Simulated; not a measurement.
Reactions of C4H4S, SMILES `CC#CC=S`.

Isolated molecules relaxed with PBE0-D4/def2-TZVP; ΔE leaves out vibrations. CCSD(T)/CBS is the MP2 limit (def2-TZVPP, def2-QZVPP) plus CCSD(T) − MP2 in def2-TZVPP, frozen cores. This one scheme is used for every species, atoms too. DFT in def2-TZVPP. B3LYP here is the variant with VWN-RPA as its local correlation; programs differ in this. Open shells (•) are unrestricted, without spin–orbit coupling. Spin–orbit coupling would lower the free atoms: a little for C, S. Each species was taken in one conformer, which may not be the lowest.

```csv
reaction,B2PLYP (kJ/mol),ωB97M-V (kJ/mol),B3LYP-D4 (kJ/mol),PBE-D4 (kJ/mol)
`CC#CC=S` + `OC=S` → `CC#COC=S` + `C=S`,118,112,120,125
`CC#CC=S` → `C#CC=S` + `[CH2]` (triplet),459,468,463,480
`CC#CC=S` + H₂S → `CC#CS` + `C=S`,49,44,53,55
`CC#CC=S` → 4 C• + 4 H• + S•,3812,3844,3845,3993
`CC#CC=S` + acetylene → `C#CC=S` + `C#CC`,6,5,7,8
`CC#CC=S` + `CO[SiH2][AlH2]` → `CO[SiH2][AlH][CH3]` + `C#CC=S`,-7,-13,-7,-6
`CC#CC=S` + `C=C(O)O` → `C=C(O)OC=S` + `C#CC`,38,32,38,41
`CC#CC=S` + H₂ → `C#CC=S` + CH₄,-40,-39,-36,-28
`CC#CC=S` + `[OH][Al]([OH])[OH]` → `C[O][Al]([OH])[OH]` + `C#CC=S`,91,89,89,97
`CC#CC=S` + SiH₄ → `[SiH3]C#CC=S` + CH₄,-57,-55,-55,-50
```

(1) Give the CCSD(T)/CBS values in the same order. (Estimate.)

Largest T1 diagnostic: 0.018, for `OC=S`.

## Answers

(1) Computed: 116, 462, 45, 3822, 5, -15, 37, -41, 90, -60 kJ/mol.

Wall-clock times of runs on species here (2 to 14 atoms): PBE-D4/def2-TZVPP single point (20 runs), 0.1 to 4 s each; B97M-V/def2-TZVPP single point (17 runs), 0.15 to 17 s each; PBE0-D4/def2-TZVP relaxation (20 runs), 0.15 to 81 s each; MP2/def2-QZVPP single point (11 runs), 6 to 40 s each. They ran on 2 to 4 threads of various AMD EPYC, Arm Neoverse and Intel Xeon processors (where recorded). Some hosts were shared with other jobs. The program was a development build.
